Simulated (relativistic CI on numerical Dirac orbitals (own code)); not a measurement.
## Slater and spin-orbit integrals, Ra XLIII

Method of calculation: Dirac-Coulomb-Breit CI, separate exchange-only KLI orbitals for each configuration, QED by a radiative potential, unscaled Slater integrals (own radial code, finite nucleus).

Slater integrals F^k, G^k are unscaled and averaged over j, outside the closed core [Ar] 3d10; ζ comes from projecting the Hamiltonian with its Breit term on Σ l·s of the shell.

- 4s2 4p6 4d9 4f: ζ(4d) = 136460, F^2(4d,4f) = 295800, F^4(4d,4f) = 192110, G^1(4d,4f) = 298280, G^3(4d,4f) = 207360, G^5(4d,4f) = 152870, ζ(4f) = 27176 cm⁻¹; <r>(4d) = 0.341, <r^2>(4d) = 0.1331, <r>(4f) = 0.3173, <r^2>(4f) = 0.1142 (bohr units).
- 4s2 4p5 4d10 4f: ζ(4p) = 1.1475e+06, F^2(4p,4f) = 300560, G^2(4p,4f) = 236110, G^4(4p,4f) = 173890, ζ(4f) = 27090 cm⁻¹; <r>(4p) = 0.3381, <r^2>(4p) = 0.1297, <r>(4f) = 0.3173, <r^2>(4f) = 0.1143 (bohr units).
- 4s 4p6 4d10 4f: G^3(4s,4f) = 213850, ζ(4f) = 27352 cm⁻¹; <r>(4s) = 0.3236, <r^2>(4s) = 0.118, <r>(4f) = 0.3172, <r^2>(4f) = 0.1142 (bohr units).

Averages of the first 10 configurations, taken without configuration mixing, which lowers the lowest level and can move excited configurations by several eV; other configurations of the list can lie among them:

```csv
Configuration,Parity,States,Average energy above the lowest level (eV)
4s2 4p6 4d10,even,1,0.1
4s2 4p6 4d9 4f,odd,140,295.4
4s2 4p5 4d10 4f,even,84,635.4
4s 4p6 4d10 4f,odd,28,929.7
4s2 4p6 4d9 5s,even,20,676.9
4s2 4p6 4d9 5p,odd,60,800.3
4s2 4p6 4d9 5d,even,100,943.7
4s2 4p5 4d10 5s,odd,12,1017.9
4p6 4d10 4f2,even,91,1862.7
4p6 4d9 4f3,odd,3640,2158.9
```

Timing: the run behind this took 3.1 s of wall time on one thread of Arm Neoverse N1. The host was shared, so the time is rough.
